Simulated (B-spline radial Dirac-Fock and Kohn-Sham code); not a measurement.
# Bk⁴⁺: non-radiative channels of the M4 vacancy

System: berkelium as Bk⁴⁺ in the configuration [Rn] 5f7, inside a Watson sphere of charge -4 and radius 2.2 Å (a model of the Madelung potential; inside it an electron's potential energy is raised by 26.2 eV).

Level of theory: one-electron (LDA, Dirac) transition rates at Dirac-Fock energies; an atomic code on a B-spline grid. Kinetic energies are configuration averages from the vacuum level; the two-hole energies are estimated from single-hole states.

```tsv
transition	kinetic energy (eV)	width (meV)	share (%)
M4-M5O4	38.66	204	4.9
M4-M5O6	177.8	116	2.8
M4-N1N4	1570.0	113	2.7
M4-N2N4	1761.3	102	2.5
M4-N1N6	2014.7	71.4	1.7
M4-N3N4	2071.7	191	4.6
M4-N2N6	2202.9	57.5	1.4
M4-N2N7	2215.9	33.2	0.8
M4-N4N4	2366.3	180	4.4
M4-N4N5	2422.7	350	8.5
M4-N4N6	2815.5	226	5.5
M4-N4N7	2826.8	264	6.4
M4-N5N6	2869.1	273	6.6
M4-N4O3	3091.9	46.5	1.1
M4-N4O4	3210.3	62.0	1.5
M4-N4O5	3222.0	70.8	1.7
M4-N6N6	3258.6	271	6.6
M4-N5O4	3266.3	47.7	1.2
M4-N6N7	3272.5	773	18.7
M4-N6O4	3656.8	34.1	0.8
M4-N6O5	3668.9	52.1	1.3
M4-N7O4	3671.4	32.4	0.8
M4-N6O7	3796.8	43.1	1.0
M4-N7O6	3810.0	34.5	0.8
```

The listed channels hold 88 % of the non-radiative rate. Summed by principal shells, of 4.13 eV in all: MNN 73.0 %, MNO 16.2 %, MMO 8.8 %, MOO 1.0 %, MNP 0.7 %, MMP 0.3 %.

Values without a named source are computed, but for edge energies of neutral atoms, which are taken from tables.
